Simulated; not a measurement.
The numbers below are computed, except where a source is named.
Species: Fl I. Configuration: [Rn] 5f14 6d10 7s2 7p2 (a chosen configuration; the ground configuration is not known). Level of theory: scalar-relativistic Kohn-Sham, exchange-only B88, spin-polarised, spherical densities, finite nucleus; open shells are filled with parallel spins first (spin-orbit coupling, left out, can overturn this in heavy ions); Fermi nuclear charge, rms radius 6.1 fm (estimated from 0.836 A^(1/3) + 0.57 fm) (a radial shooting solver on a logarithmic mesh with Libxc functionals).

Normalised radial functions P(r) = r R(r), r in bohr:

```
   r/bohr * 6p up, o 6d up (the largest magnitude, 1.12, reaches the edge; | marks zero, & curves that meet)
 0.001371                             &
 0.001903                             &
 0.002642                             o*
 0.003638                             o*
 0.005051                             o *
 0.007011                             o  *
 0.009656                             o   *
   0.0134                             |o   *
  0.01861                             |o    *
  0.02562                             | o   *
  0.03557                             |  *o
  0.04938                           * |    o
    0.068                      *      |     o
   0.0944                      *      |  o
    0.131                          o  | *
   0.1805                     o       |          *
   0.2505                        o    |    *
   0.3478                 *           |     o
   0.4789                *            |          o
   0.6648                             |o       *
   0.9229              o              |                          *
    1.271       o                     |                       *
    1.764           o                 |          *
    2.449                   o         |  *
    3.373                         o   *
    4.682                            o*
      6.5                             &
    8.951                             &
    12.43                             &
```

6p up: eigenvalue -76.381 eV, 4 radial nodes at r = 0.0442, 0.125, 0.279, 0.594 bohr, <r> = 1.11 bohr, 90 % of the charge inside 1.57 bohr. 6d up: eigenvalue -16.168 eV, 3 radial nodes at r = 0.116, 0.293, 0.682 bohr, <r> = 1.56 bohr, 90 % of the charge inside 2.33 bohr.

Timing: the calculation behind this took 0.41 s of wall time on one thread (processor not recorded).
